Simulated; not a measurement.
Calculated with an electronic-structure code (gas phase, PBE0-D4/def2-TZVP geometries, no zero-point term in ΔE). CBS: MP2 limit from def2 TZ/QZ plus the TZ coupled-cluster correction, frozen cores. This one scheme is used for every species. Functionals use def2-TZVPP. One conformer a species, not always the lowest.

Reaction (hydrogenolysis of the Si–C bond): `N[Si](N)(F)CF` + H₂ → `N[SiH](N)F` + `CF`

(1) Is it downhill or uphill in electronic energy at CCSD(T)/CBS, and by how much? (Best estimate.)

(2) What do these levels give: LDA (SPW92), BHLYP-D4, ωB97X-V, PBE-QIDH, LC-ωPBE, CCSD/def2-TZVPP? (Best estimate.)

Largest T1 diagnostic among the species: 0.011.

## Answers

(1) The program gave: Downhill: ΔE = -33.1 kJ/mol.

(2) The calculation gave: LDA (SPW92) -24.9, BHLYP-D4 -37.4, ωB97X-V -32.0, PBE-QIDH -37.3, LC-ωPBE -36.1, CCSD/def2-TZVPP -39.6 kJ/mol.

In def2-TZVPP, CCSD(T) changes the Hartree–Fock value by +24.2 kJ/mol (the triples alone add +4.5 kJ/mol) and MP2 changes it by +25.9 kJ/mol. At CCSD(T), def2-SVP lies −11.2 kJ/mol from the extrapolated value and def2-TZVPP −2.1 kJ/mol. From PBE to PBE0 (25 % exact exchange), in def2-TZVPP and without D4, ΔE moves by −4.5 kJ/mol.

Wall-clock times of runs on species here (2 to 12 atoms): CCSD(T)/def2-SVP single point (4 runs), 0.1 to 18 s each; PBE0-D4/def2-TZVP vibrational analysis (4 runs), 0.15 s to 5.9 min each. They ran on 2 to 4 threads of Arm Neoverse N1 (where recorded). Some hosts were shared with other jobs. The program was a development build.
